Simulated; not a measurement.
Results of a calculation; reference values are marked as such.
Dispersion coefficients C6 (hartree bohr^6) between ground-configuration atoms and ions, from the Casimir-Polder integral (3/pi) of alpha_A(iw) alpha_B(iw). Code: a radial shooting solver on a logarithmic mesh with Libxc functionals. Model: scalar-relativistic Kohn-Sham, LDA (Slater exchange, Perdew-Wang correlation), spin-polarised, spherical densities, finite nucleus; open shells are filled with parallel spins first (spin-orbit coupling, left out, can overturn this in heavy ions); Fermi nuclear charge, rms radius of each element as measured or else 0.836 A^(1/3) + 0.57 fm. Response by self-consistent Sternheimer equations with the Hartree and adiabatic LDA kernel, the relativistic mass of each level held fixed and spin-orbit coupling left out. For heavy and open-shell atoms this level of theory can miss by tens of per cent.

\begin{tabular}{lrrrrrr}
C6 & Sn+ & At+ & Bi & Bh & Be+ & I \\ \hline
Sn+ & 199.0 &  &  &  &  &  \\
At+ & 218.5 & 244.3 &  &  &  &  \\
Bi & 360.2 & 389.4 & 661.2 &  &  &  \\
Bh & 362.8 & 395.5 & 661.3 & 663.9 &  &  \\
Be+ & 95.86 & 99.16 & 182.8 & 179.5 & 55.63 &  \\
I & 271.3 & 298.8 & 490.1 & 494.2 & 129.5 & 370.8 \\
\end{tabular}

Static polarisabilities (bohr^3): Sn+ ([Kr] 4d10 5s2 5p1) 25.99, At+ ([Hg] 6p4) 24.37, Bi ([Hg] 6p3) 54.92, Bh ([Rn] 5f14 6d5 7s2) 51.93, Be+ ([He] 2s1) 21.20, I ([Kr] 4d10 5s2 5p5) 34.12. The combination rule 2 Ca Cb / ((alpha_b/alpha_a) Ca + (alpha_a/alpha_b) Cb) gives 358.8 for Bi-Sn+, against 360.2 from the integral.

Timing: 6 timed runs behind this took 0.17 to 5 s of wall time each (median 2.2 s), on one thread (processor not recorded).
